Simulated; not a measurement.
Consider the hydrogenolysis of a C–I bond: `C=C=C(S)I` + H₂ → `C=C=CS` + HI.

Isolated molecules relaxed with PBE0-D4/def2-TZVP; ΔE leaves out vibrations. CCSD(T)/CBS adds triple-zeta CCSD(T) − MP2 to the extrapolated MP2 energy (def2 sets, frozen cores). This one scheme is used for every species. def2 core potentials past Kr. For I outer-core shells are correlated without core-valence functions, which leaves a few kJ/mol of doubt a bond. One conformer a species, not always the lowest.

```
    species  CCSD(T)/CBS(def2) energy (Eh)
`C=C=C(S)I`                     -811.10155
         H₂                       -1.17544
   `C=C=CS`                     -514.26554
         HI                     -298.03592
```

Question: Work out ΔE.

Answer: ΔE = (-514.26554) + (-298.03592) − (-811.10155) − (-1.17544) = -0.02447 Eh = -64.2 kJ/mol.

Question: What do rigid-rotor, harmonic-oscillator terms from PBE0-D4/def2-TZVP frequencies (298.15 K, 1 bar) make of the CCSD(T)/CBS value? (Best estimate.)

Answer: the program gave: ΔZPE = +13.6 kJ/mol, ΔH = -54.1 kJ/mol, ΔS = 24 J/(mol·K), ΔG = -61.2 kJ/mol.

Largest T1 diagnostic among the species: 0.013.

Leaving LDA and LC-ωPBE aside and taking each functional with its dispersion term where it has one, the values, not all of them listed here, spread over 24.0 kJ/mol, from CAM-B3LYP-D4 to revPBE-D4. From BLYP to BHLYP (50 % exact exchange), in def2-TZVPP and without D4, ΔE moves by −15.7 kJ/mol. At CCSD(T), def2-SVP lies −20.1 kJ/mol from the extrapolated value and def2-TZVPP −5.5 kJ/mol.

Wall-clock times of runs on species here (2 to 8 atoms): revPBE-D4/def2-TZVPP single point (4 runs), 0.1 to 2 s each; PBE0-D4/def2-TZVPP single point (4 runs), 0.05 to 3.1 s each; LC-wPBE/def2-TZVPP single point (2 runs), 2.1 to 2.9 s each; PBE0-D4/def2-TZVP vibrational analysis (4 runs), 0.15 s to 2.5 min each. They ran on 2 to 4 threads of Arm Neoverse V1 or Arm Neoverse V2 (where recorded). Some hosts were shared, and the program was a development build.
